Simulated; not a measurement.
Results of a calculation; reference values are marked as such.
All-electron atom: Eu VII in [Xe] 4f(5/2: 2, 7/2: 0) 6p(1/2: 1, 3/2: 0) (not the ground configuration). Code: a radial shooting solver on a logarithmic mesh with Libxc functionals. Model: Dirac Kohn-Sham, BLYP, spin-unpolarised, spherical densities, finite nucleus; Fermi nuclear charge, rms radius 5.1115 fm.

Unscreened Slater integrals over Kohn-Sham orbitals (eV). Large and small components are both included. Empty in this configuration: 4f7/2.

F0(6p1/2,6p1/2): 9.1258
F0(6p1/2,5p3/2): 11.053
G2(6p1/2,5p3/2): 0.99956
F0(6p1/2,5p1/2): 11.136
G0(6p1/2,5p1/2): 0.70628
F0(6p1/2,4f5/2): 11.990
G2(6p1/2,4f5/2): 0.56625
F0(6p1/2,4f7/2): 11.983
G4(6p1/2,4f7/2): 0.54405
F0(5p3/2,5p3/2): 17.776
F2(5p3/2,5p3/2): 9.6691
F0(5p3/2,5p1/2): 18.151
G2(5p3/2,5p1/2): 9.7817
F0(5p3/2,4f5/2): 21.491
F2(5p3/2,4f5/2): 7.3053
G2(5p3/2,4f5/2): 2.9729
G4(5p3/2,4f5/2): 2.5097
F0(5p3/2,4f7/2): 21.466
F2(5p3/2,4f7/2): 7.3412
G2(5p3/2,4f7/2): 3.0148
G4(5p3/2,4f7/2): 2.5398
F0(5p1/2,5p1/2): 18.562
F0(5p1/2,4f5/2): 22.272
G2(5p1/2,4f5/2): 3.4208
F0(5p1/2,4f7/2): 22.243
G4(5p1/2,4f7/2): 2.8684
F0(4f5/2,4f5/2): 34.643
F2(4f5/2,4f5/2): 17.197
F4(4f5/2,4f5/2): 10.949
F0(4f5/2,4f7/2): 34.526
F2(4f5/2,4f7/2): 17.144
F4(4f5/2,4f7/2): 10.916
G2(4f5/2,4f7/2): 17.102
G4(4f5/2,4f7/2): 10.890
G6(4f5/2,4f7/2): 7.8822
F0(4f7/2,4f7/2): 34.410
F2(4f7/2,4f7/2): 17.091
F4(4f7/2,4f7/2): 10.883
F6(4f7/2,4f7/2): 7.8772

Run time: the calculation behind this took 0.31 s of wall time on one thread (processor not recorded).
